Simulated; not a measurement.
The numbers below are computed, except where a source is named.
Ionisation ladder of plutonium, from Pu LXXXIX to Pu XCIV. Each ion is in the ground configuration listed by NIST, and IE = E(next ion) - E(this ion), with E = 0 for the bare nucleus. Level of theory: Dirac Kohn-Sham, BLYP, spin-unpolarised, spherical densities, finite nucleus; open shells fill j = l - 1/2 first; Fermi nuclear charge, rms radius 5.8948 fm (a radial shooting solver on a logarithmic mesh with Libxc functionals).

Pu LXXXIX: configuration [He] 2s2 2p2; E (hartree) -15116.4785; IE, Delta-SCF (eV) 32951; -e(HOMO) (eV) 32676; HOMO 2p1/2; <r> HOMO (bohr) 0.0427; IE, NIST (eV) 32800; kind theory; error (eV) +151.3
Pu XC: configuration [He] 2s2 2p1; E (hartree) -13905.5398; IE, Delta-SCF (eV) 33501; -e(HOMO) (eV) 33226; HOMO 2p1/2; <r> HOMO (bohr) 0.0424; IE, NIST (eV) 33400; kind theory; error (eV) +100.9
Pu XCI: configuration [He] 2s2; E (hartree) -12674.4047; IE, Delta-SCF (eV) 34290; -e(HOMO) (eV) 34077; HOMO 2s1/2; <r> HOMO (bohr) 0.0527; IE, NIST (eV) 34100; kind theory; error (eV) +190.4
Pu XCII: configuration [He] 2s1; E (hartree) -11414.2560; IE, Delta-SCF (eV) 34700; -e(HOMO) (eV) 34501; HOMO 2s1/2; <r> HOMO (bohr) 0.0526; IE, NIST (eV) 34626; kind theory; error (eV) +74.6
Pu XCIII: configuration [He]; E (hartree) -10139.0381; IE, Delta-SCF (eV) 137116; -e(HOMO) (eV) 136225; HOMO 1s1/2; <r> HOMO (bohr) 0.0132; IE, NIST (eV) 136305; kind theory; error (eV) +810.7
Pu XCIV: configuration 1s1; E (hartree) -5100.1268; IE, Delta-SCF (eV) 138782; -e(HOMO) (eV) 137992; HOMO 1s1/2; <r> HOMO (bohr) 0.0131; IE, NIST (eV) 138640; kind theory; error (eV) +141.3

Reference values: NIST Atomic Spectra Database (exp. = measured, semi-emp. = semi-empirical, theory = theoretical value adopted there). Errors are taken from the NIST values before rounding. The ionisation energy per charge of the ion left behind rises most, in proportion, at Pu XCIII ([He]), from 377.18 to 1474.4 eV. Spin polarisation and multiplet splitting are left out, so open shells lie too high by an amount that depends on their filling.

Beside tabulated values, note that spin-unpolarised runs miss the spin-polarisation part of the exchange energy of open shells.

Cost: 6 timed runs behind this took 0.02 to 0.03 s of wall time each (median 0.03 s), on one thread (processor not recorded).
